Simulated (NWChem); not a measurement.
```csv
,SMILES,formula,geometry optimised at
A,NC[Si@H](F)Cl,CH5ClFNSi,B3LYP/6-31G* (spherical d)
B,CN[Si@H](F)Cl,CH5ClFNSi,B3LYP/6-31G* (spherical d)
C,C=[SiH2],CH4Si,PBE0-D3(BJ)/def2-TZVP
D,[Sr]([F])[F],SrF2,PBE0/def2-SVP
```

Problem. Rank by dipole moment, lowest first, as NWChem gives it at TPSSh/def2-SVP; def2 core potentials past Kr. Flexible species stand in one conformer each, which need not be the lowest.

Solution. C (0.53 D), A (1.54 D), B (2.79 D), D (5.89 D)
